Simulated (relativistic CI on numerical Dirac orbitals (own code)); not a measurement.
**Level scheme of Ra⁵⁶⁺**

Calculated at this level of theory: Dirac-Coulomb-Breit CI, KLI orbitals optimised for each configuration, model QED (radiative potential, 1s self-energy scaled to tabulated hydrogen-like ionisation energies), unscaled Slater integrals (own radial code, finite nucleus).

CI space (outside the closed core [Ar] 3d10): 4s2.4p2, 4s.4p3, 4s2.4p.4d, 4p4, 4s2.4d2, 4s2.4p.4f, 4s.4p2.4d, 4s2.4f2, 4s.4p2.4f, 4p2.4d2, 4s2.4d.4f, 4p3.4d, 4s.4p.4d2, 4p2.4f2, 4p3.4f, 4s.4p.4d.4f, 4s.4p.4f2, 4p2.4d.4f, 4s2.4d.5s, 4s2.4p.5s, 4s2.4f.5s, 4p3.5s, 4s2.4p.5p, 4s.4p.4d.5s, 4s2.4p.5d, 4s.4p2.5s, 4s.4p.4f.5s, 4p2.4d.5s, 4s2.4p.5f, 4s.4p2.5p, 4s2.4p.5g, 4p2.4f.5s, 4s.4p2.5d, 4s2.5s2, 4s.4p2.5f, 4s2.4p.6s. Levels of other configurations are missing.

The lowest level is 4s2.4p2 3P_0, with 68 % of that term; Hund's rules for 4s2.4p2 give 3P with J = 0, in agreement.

```
No.  Configuration  Term  J   E (eV)    %  Next component (%)       jj configuration (%)
  1        4s2.4p2    3P  0    0.000   68               31 1S              4p1/2^2 (100)
  2        4s2.4p2    3P  1  238.572  100                              4p1/2 4p3/2 (100)
  3        4s2.4p2    1D  2  244.135   65               35 3P           4p1/2 4p3/2 (99)
  4         4s.4p3   3P°  2  373.207   47              27 5S°              4s 4p3/2 (98)
  5         4s.4p3   3D°  1  392.586   31              28 1P°              4s 4p3/2 (94)
  6      4s2.4p.4d   3F°  2  442.213   75              20 1D°           4p1/2 4d3/2 (99)
  7      4s2.4p.4d   3D°  1  467.928   49              28 1P°           4p1/2 4d3/2 (94)
  8        4s2.4p2    3P  2  486.971   64               35 1D               4p3/2^2 (99)
  9        4s2.4p2    1S  0  498.990   68               31 3P               4p3/2^2 (99)
 10      4s2.4p.4d   3P°  2  505.726   46              33 3D°           4p1/2 4d5/2 (97)
 11      4s2.4p.4d   3F°  3  506.834   51              26 1F°           4p1/2 4d5/2 (98)
 12      4s.4p2.4d    3D  1  578.764   45               38 5F      4s 4p1/2^2 4d3/2 (99)
 13      4s.4p2.4d    3D  2  583.870   30               18 5F      4s 4p1/2^2 4d3/2 (97)
 14         4s.4p3   3D°  2  606.495   49              46 5S°      4s 4p1/2 4p3/2^2 (97)
 15         4s.4p3   3D°  3  618.314   96     2 4s2.4p.4d 3F°      4s 4p1/2 4p3/2^2 (96)
 16         4s.4p3   3P°  0  625.683   95     4 4s2.4p.4d 3P°      4s 4p1/2 4p3/2^2 (95)
 17         4s.4p3   3P°  1  636.049   44              18 3D°      4s 4p1/2 4p3/2^2 (95)
 18         4s.4p3   1D°  2  638.124   70              15 3D°      4s 4p1/2 4p3/2^2 (91)
 19      4s.4p2.4d    3D  3  638.913   35               19 5D      4s 4p1/2^2 4d5/2 (97)
 20         4s.4p3   3S°  1  640.321   38              25 3D°      4s 4p1/2 4p3/2^2 (98)
 21      4s.4p2.4d    3F  2  649.548   27               24 3D      4s 4p1/2^2 4d5/2 (96)
 22      4s2.4p.4d   3D°  2  702.622   49              21 1D°           4p3/2 4d3/2 (91)
 23      4s2.4p.4d   3F°  3  704.678   46              36 1F°           4p3/2 4d3/2 (96)
 24      4s2.4p.4d   3P°  1  704.966   54              36 3D°           4p3/2 4d3/2 (94)
 25      4s2.4p.4d   3P°  0  704.985   95        4 4s.4p3 3P°           4p3/2 4d3/2 (95)
 26      4s2.4p.4f    3G  3  725.644   71               19 1F           4p1/2 4f5/2 (98)
 27      4s2.4p.4f    3F  2  733.722   46               30 1D           4p1/2 4f5/2 (97)
 28      4s2.4p.4d   3F°  4  739.020   99                               4p3/2 4d5/2 (99)
 29      4s2.4p.4f    3D  3  745.815   51               30 3F           4p1/2 4f7/2 (97)
 30      4s2.4p.4d   3P°  2  745.900   44              41 1D°           4p3/2 4d5/2 (96)
 31      4s2.4p.4f    3G  4  746.058   42               30 1G           4p1/2 4f7/2 (98)
 32      4s2.4p.4d   3D°  3  762.697   61              37 1F°           4p3/2 4d5/2 (96)
 33      4s2.4p.4d   1P°  1  766.699   63              24 3P°           4p3/2 4d5/2 (97)
 34            4p4    3P  2  772.066   58               28 1D               4p3/2^2 (86)
 35            4p4    1S  0  782.493   55               31 3P               4p3/2^2 (85)
 36      4s.4p2.4d    5D  0  804.736   82               14 3P  4s 4p1/2 4p3/2 4d3/2 (94)
 37      4s.4p2.4d    5D  1  804.998   52               22 5F  4s 4p1/2 4p3/2 4d3/2 (99)
 38      4s.4p2.4d    5F  2  805.864   43               21 3F  4s 4p1/2 4p3/2 4d3/2 (94)
 39      4s.4p2.4d    5F  3  809.577   43               36 3F  4s 4p1/2 4p3/2 4d3/2 (97)
 40      4s.4p2.4d    3G  4  820.657   31               28 3F  4s 4p1/2 4p3/2 4d3/2 (94)
 41      4s.4p2.4d    3F  2  830.207   64               12 3P  4s 4p1/2 4p3/2 4d3/2 (92)
 42      4s.4p2.4d    3D  3  834.744   31               16 5P  4s 4p1/2 4p3/2 4d3/2 (92)
 43      4s.4p2.4d    3P  1  835.764   21               18 5P  4s 4p1/2 4p3/2 4d3/2 (97)
 44      4s.4p2.4d    3D  2  836.897   30               22 3P  4s 4p1/2 4p3/2 4d3/2 (93)
 45      4s.4p2.4d    3D  1  838.925   38               19 5P  4s 4p1/2 4p3/2 4d3/2 (97)
 46      4s.4p2.4d    3G  3  839.970   42               22 3F  4s 4p1/2 4p3/2 4d3/2 (96)
 47      4s.4p2.4d    5D  4  853.362   47               34 5F  4s 4p1/2 4p3/2 4d5/2 (99)
 48      4s.4p2.4d    3D  1  855.168   46               21 3P  4s 4p1/2 4p3/2 4d3/2 (90)
 49      4s.4p2.4d    3P  0  859.710   74               12 1S  4s 4p1/2 4p3/2 4d3/2 (83)
 50      4s.4p2.4d    3F  2  860.320   34               21 1D  4s 4p1/2 4p3/2 4d3/2 (88)
 51      4s.4p2.4f   3F°  2  864.273   43              35 5G°      4s 4p1/2^2 4f5/2 (99)
 52      4s.4p2.4f   3F°  3  865.368   29              15 5G°      4s 4p1/2^2 4f5/2 (96)
 53      4s.4p2.4d    3G  5  867.231   60               39 5F  4s 4p1/2 4p3/2 4d5/2 (98)
 54      4s.4p2.4d    3P  2  868.320   37               16 5D  4s 4p1/2 4p3/2 4d5/2 (97)
 55         4s.4p3   3P°  2  871.349   50              17 5S°            4s 4p3/2^3 (97)
 56      4s.4p2.4d    3F  3  875.967   42               14 5P  4s 4p1/2 4p3/2 4d5/2 (95)
 57      4s.4p2.4f   3F°  4  881.018   37              19 5D°      4s 4p1/2^2 4f7/2 (98)
 58      4s.4p2.4d    3D  3  882.105   60               12 3F  4s 4p1/2 4p3/2 4d5/2 (95)
 59      4s.4p2.4d    3P  1  882.346   39               30 3D  4s 4p1/2 4p3/2 4d5/2 (88)
 60      4s.4p2.4d    1G  4  884.727   42               37 3F  4s 4p1/2 4p3/2 4d5/2 (93)
 61      4s.4p2.4d    1D  2  885.387   34               19 3D  4s 4p1/2 4p3/2 4d5/2 (91)
 62      4s.4p2.4f   3G°  3  885.474   26              24 3F°      4s 4p1/2^2 4f7/2 (96)
 63      4s.4p2.4d    3D  3  891.639   42               26 3F  4s 4p1/2 4p3/2 4d5/2 (96)
 64         4s.4p3   1P°  1  891.886   37              24 3S°            4s 4p3/2^3 (98)
 65      4s.4p2.4d    3F  4  893.512   54               31 3G  4s 4p1/2 4p3/2 4d5/2 (93)
 66      4s.4p2.4d    3D  1  894.522   40               30 1P  4s 4p1/2 4p3/2 4d5/2 (95)
 67      4s.4p2.4d    3S  1  902.647   29               28 3P  4s 4p1/2 4p3/2 4d5/2 (96)
 68      4s.4p2.4d    3P  0  903.588   48               42 1S  4s 4p1/2 4p3/2 4d5/2 (90)
 69      4s.4p2.4d    3D  2  904.259   44               23 1D  4s 4p1/2 4p3/2 4d5/2 (94)
 70      4s.4p2.4d    1F  3  906.284   43               31 3F  4s 4p1/2 4p3/2 4d5/2 (93)
```

Energies count from the lowest computed level; ° marks odd parity. Filled j subshells are mostly left out of the jj labels.

The mean weight of the leading LS term, summed over parents, in these 70 levels is 51 %, and that of the leading jj configuration (from the same eigenvectors) 95 %, so jj coupling describes them better and the LS labels are nominal.

At this charge energies of transitions that change n are usually good to better than 1 %, and those within a shell (Δn = 0) to a few per cent.

LS names give the leading component of a level, which can be under half, so a name can repeat, a term be missing and a line seem to break the LS rules.

Time and hardware: the run behind this took 4.4 s (wall time) on one thread (processor not recorded).
